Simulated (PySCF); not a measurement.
Geometry (Å), atoms numbered from 1 in this order:
```xyz
8

Mg   -0.0023   -0.0059    0.0092
C    -0.0012   -0.0174    2.0919
H    -0.8397    0.5668    2.5084
H     0.9263    0.4128    2.5073
H    -0.0902   -1.0394    2.4990
C     0.0003    0.0119   -2.0292
C     0.0025    0.0283   -3.2550
H     0.0043    0.0429   -4.3317
```

- PBE0-D3(BJ)/def2-SVP geometry
- PBE0/pcSseg-1 with gauge-including orbitals
- program: PySCF 2.14.0 with density-fitted response routines
- in vacuum, rapidly exchanging positions averaged, non-relativistic, one conformer

δ = σ(ref) − σ, references computed at the same level: 13C, 1H vs TMS.

| atoms | nucleus | count | Hirshfeld charge | δ (ppm) |
| --- | --- | --- | --- | --- |
| H3/H4/H5 | 1H | 3 | 0.01 | -0.91 |
| C7 | 13C | 1 | -0.14 | 101.2 |
| H8 | 1H | 1 | 0.09 | 1.37 |
| C6 | 13C | 1 | -0.33 | ? |
| C2 | 13C | 1 | -0.34 | ? |

Task: Fill in the missing shifts.

Result: 
- C6: 96.8 ppm, carbon bonded to C, Mg
- C2: -25.0 ppm, carbon bonded to Mg, 3 H

Shifts are as computed. Against solution values, carbons near 30 ppm lie about +2 ppm off and those near 130 ppm about +5 ppm. Of 1211 compounds with measured shifts, 218 miss one by over three times the rms of a fit or turn the order of signals round; such compounds aren't used in these exercises.

Run time: the PBE0/pcSseg-1 NMR shielding run behind this (8 atoms in its input) needed 7.3 s of wall time on one thread (processor not recorded).
